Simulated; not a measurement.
Values are calculated unless marked as measured or tabulated.
B4+, configuration 1s1. Code: a radial shooting solver on a logarithmic mesh with Libxc functionals. Model: scalar-relativistic Kohn-Sham, PBE, spin-unpolarised, spherical densities, finite nucleus; Fermi nuclear charge, rms radius 2.406 fm; without spin polarisation the odd electron is poorly described.

Radial electron density D(r) = 4 pi r^2 rho(r):

r (bohr)  D(r) (e/bohr)
0.01259         0.06906
0.01363         0.08018
0.01465         0.09165
0.01587          0.1062
0.01706          0.1212
0.01848          0.1402
0.01986          0.1597
0.02151          0.1843
0.02312          0.2094
0.02504          0.2410
0.02691          0.2731
0.02916          0.3132
0.03133          0.3539
0.03394          0.4045
0.03648          0.4553
0.03951          0.5182
0.04246          0.5809
0.046            0.6577
0.04943          0.7337
0.05355          0.8260
0.05755          0.9163
0.06234           1.025
0.067             1.129
0.07258           1.252
0.07799           1.370
0.08449           1.506
0.0908            1.632
0.09836           1.775
0.1057            1.904
0.1145            2.046
0.1231            2.169
0.1333            2.296
0.1433            2.401
0.1552            2.500
0.1668            2.572
0.1807            2.628
0.1942            2.653
0.2103            2.650
0.226             2.619
0.2448            2.549
0.2631            2.456
0.285             2.320
0.3063            2.171
0.3318            1.981
0.3566            1.793
0.3863            1.571
0.4151            1.367
0.4497            1.144
0.4833           0.9519
0.5236           0.7547
0.5626           0.5960
0.6095           0.4438
0.655            0.3298
0.7096           0.2283
0.7625           0.1580
0.826            0.1004
0.8877          0.06398
0.9616          0.03681
1.033           0.02129
1.119           0.01091
1.203          0.005637

D(r) has 1 maximum, at r = 0.200 bohr.

The calculation behind this needed 0.03 s of wall time on one thread (processor not recorded).
